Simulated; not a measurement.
Ga3N4⁻. The state is a singlet with charge -1. Geometry PBE-D4/def2-SVPD; atoms count from 1.

```xyz
7

Ga    2.2972   -0.7639    0.4253
Ga   -0.4084    1.8638   -1.5496
Ga   -1.8883   -1.0961    1.1289
N     0.2209   -1.0082    0.8380
N     1.0214    0.5927   -0.6107
N    -1.2426    0.4127   -0.2305
N    -0.0001   -0.0011   -0.0013
```

Another isomer (singlet) lies 0.05 eV lower at PBE0-D4/def2-TZVPD; other spin states weren't run for this one.

Estimate the Mulliken populations from the PBE0/def2-TZVPD orbitals of the program.


```
atom  charge (e)
 Ga1       -0.23
 Ga2       -0.23
 Ga3       -0.23
  N4       -0.59
  N5       -0.59
  N6       -0.59
  N7        1.46
```
Mulliken values and Mayer orders depend strongly on the basis. With diffuse functions, as here, like atoms can get unlike values, and bond orders come out low.

And the Mayer bond orders between bonded heavy atoms (over 0.3)?

Ga1–N4 0.43 (2.13 Å); Ga1–N5 0.43 (2.13 Å); Ga2–N5 0.43 (2.13 Å); Ga2–N6 0.43 (2.13 Å); Ga3–N4 0.43 (2.13 Å); Ga3–N6 0.43 (2.13 Å); N4–N7 0.70 (1.33 Å); N5–N7 0.70 (1.33 Å); N6–N7 0.70 (1.33 Å).
